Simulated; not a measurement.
The numbers below are computed, except where a source is named.
Cf80+, 18 electrons, occupied as [Ar]. Code: a radial shooting solver on a logarithmic mesh with Libxc functionals. Model: Dirac Kohn-Sham, PBE, spin-unpolarised, spherical densities, finite nucleus; Fermi nuclear charge, rms radius 5.84 fm (estimated from 0.836 A^(1/3) + 0.57 fm). Some entries of the table are withheld. Estimate them.

| orbital | occ. | eigenvalue (hartree) | r(max) (bohr) |
|---|---|---|---|
| 1s1/2 | 2 | (1) | (2) |
| 2s1/2 | 2 | -1212.855 | 0.04383 |
| 2p1/2 | 2 | -1184.829 | 0.03064 |
| 2p3/2 | 4 | -988.4415 | 0.04027 |
| 3s1/2 | 2 | -476.0730 | (3) |
| 3p1/2 | 2 | -465.3284 | (4) |
| 3p3/2 | 4 | -412.7475 | (5) |
| 3d3/2 | 0 | -399.0916 | 0.09622 |
| 3d5/2 | 0 | -388.1198 | 0.1007 |
| 4s1/2 | 0 | -249.0311 | 0.2436 |

Answer. 
(1) 1s1/2 eigenvalue (hartree): -5235.028
(2) 1s1/2 r(max) (bohr): 0.007213
(3) 3s1/2 r(max) (bohr): 0.1205
(4) 3p1/2 r(max) (bohr): 0.1105
(5) 3p3/2 r(max) (bohr): 0.1276

Cost: the calculation behind this took 0.07 s of wall time on one thread (processor not recorded).
